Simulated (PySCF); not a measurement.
Ga(H)(OH)2(SH2) (GaH5O2S), SMILES S.[OH][GaH][OH] (of its parts, which are bonded in the computed structure), neutral, multiplicity 1. Heavy atoms are numbered as in [GaH:1]([OH:3])[OH:5].[SH2:7]. Hydrogens are named by the atom that carries them.

Coordinates come from a B3LYP-D3(BJ)/def2-SVP optimisation. The structure was generated by enumeration; whether it is a known compound was not checked. Other conformers were not sampled.

These are CAM-B3LYP/def2-TZVP in PySCF values and carry that method's errors.

ESP charges are fitted to the potential on shells at 1.4 to 2.0 van der Waals radii. Atomic charges (e), one atom of each kind:

```
atom         IAO  ESP fit
---------  -----  -------
Ga1 (GaH)   0.87     0.83
H on Ga1   -0.16    -0.20
O3 (OH)        …    -0.78
H on O3        …     0.38
S7 (SH2)   -0.08    -0.22
H on S7        …     0.18
```

Some entries are withheld; supply them. (Estimate from the structure and the level; the computed values follow.)


- O3 (OH), IAO: -0.80
- H on O3, IAO: 0.35
- H on S7, IAO: 0.12
